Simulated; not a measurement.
Lu19+, 52 electrons, occupied as [Kr] 4d9.75 4f6 5d0.25 (fractional occupations, a model configuration). Method: Dirac Kohn-Sham, PBEsol, spin-unpolarised, spherical densities, point nucleus; open shells fill j = l - 1/2 first; computed with a radial shooting solver on a logarithmic mesh with Libxc functionals.

Spin-orbit splittings of the eigenvalues, e(l+1/2) - e(l-1/2), with zeta = 2 splitting/(2l+1) and mean radii in bohr:

| shell | occ. | splitting (eV) | zeta (eV) | <r> j=l-1/2 | <r> j=l+1/2 |
|---|---|---|---|---|---|
| 2p | 6 | 1117 | 744.5 | 0.06742 | 0.07504 |
| 3p | 6 | 238.6 | 159.1 | 0.2019 | 0.2160 |
| 3d | 10 | 52.06 | 20.82 | 0.1897 | 0.1940 |
| 4p | 6 | 58.83 | 39.22 | 0.4697 | 0.4975 |
| 4d | 9.75 | 11.47 | 4.586 | 0.5052 | 0.5138 |
| 4f | 6 | 2.477 | 0.7076 | 0.5202 | 0.5240 |
| 5p | 0 | 17.42 | 11.61 | 0.9482 | 0.9898 |
| 5d | 0.25 | 3.391 | 1.356 | 1.059 | 1.071 |

Timing: the run behind this took 0.16 s (wall time) on one thread (processor not recorded).
